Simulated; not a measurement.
A nudged elastic band was laid between two geometries of CH3FMgS (7 atoms, charge 0, multiplicity 1).

Level of theory: RKS PBE-D4/def2-SVP.

```yaml
movable_images: 5
climbing_image: yes
spring: 5.0 eV/Å²
optimiser: quadratic models (default)
start_path: through a guess of the saddle point
force_threshold: 0.05 eV/Å
iteration_limit: 60
end_points: relaxed
```

Initial state:

```xyz
7
Properties=species:S:1:pos:R:3
C -0.522 1.069 -0.199
S 0.438 0.366 1.218
Mg 0.933 -1.764 0.479
F 1.328 -3.405 -0.065
H -1.467 0.520 -0.379
H -0.779 2.109 0.081
H 0.070 1.106 -1.135
```

Final state:

```xyz
7
Properties=species:S:1:pos:R:3
C -0.306 0.272 -0.361
S 0.095 1.179 1.170
Mg 0.596 -1.603 -0.065
F 1.344 -3.206 0.104
H -1.403 0.179 -0.508
H -0.453 2.409 0.913
H 0.128 0.769 -1.254
```

(1) Which bonds break or form, and what moves?

(2) What energy profile does the band end with?

(3) What is the geometry of the highest image?

(4) What are the harmonic wavenumbers there?

Results:

(1) Bonds broken: C1–H6. Bonds formed: C1–Mg3, S2–H6.

(2) The run converged. The highest image is number 3 of 0 to 6, 56.9 kcal/mol above the first end and 28.6 kcal/mol above the last; the last end lies 28.3 kcal/mol above the first. A vibrational analysis at the climbing image gives one clearly imaginary mode, 805i cm⁻¹: a first-order saddle point. The orbitals stay closed-shell, which can raise the energy where a bond breaks towards radicals; this wasn't checked here.

| image | path coordinate (Å) | energy (kcal/mol) | C1–H6 (Å) | C1–Mg3 (Å) | S2–H6 (Å) |
| --- | --- | --- | --- | --- | --- |
| 0 | 0.00 | 0.0 | 1.11 | 3.26 | 2.41 |
| 1 | 0.61 | 3.5 | 1.09 | 2.85 | 2.33 |
| 2 | 1.22 | 30.6 | 1.10 | 2.42 | 1.96 |
| 3 | 1.82 | 56.9 | 1.45 | 2.11 | 1.45 |
| 4 | 2.46 | 42.1 | 2.07 | 2.05 | 1.34 |
| 5 | 3.09 | 28.7 | 2.50 | 2.09 | 1.37 |
| 6 | 3.73 | 28.3 | 2.49 | 2.10 | 1.37 |

(3) 
```xyz
7
Properties=species:S:1:pos:R:3:forces:R:3
C -0.502 0.395 -0.434 0.03 0.00 -0.04
S 0.335 0.720 1.473 0.01 0.01 0.02
Mg 0.628 -1.308 0.094 -0.01 -0.01 -0.01
F 1.336 -2.937 0.031 0.01 -0.01 0.00
H -1.598 0.516 -0.361 -0.01 0.01 0.01
H -0.163 1.547 0.384 -0.02 0.02 0.02
H -0.036 1.066 -1.188 -0.01 -0.01 -0.01
```

(4) 805i, 125, 134, 255, 286, 438, 465, 607, 770, 943, 1055, 1301, 2086, 2995, 3130 cm⁻¹.

Run time: 97 s on 1 thread of AMD EPYC 9R45 96-Core Processor (Zen 5), with other jobs on the host, peak memory 0.16 GiB.
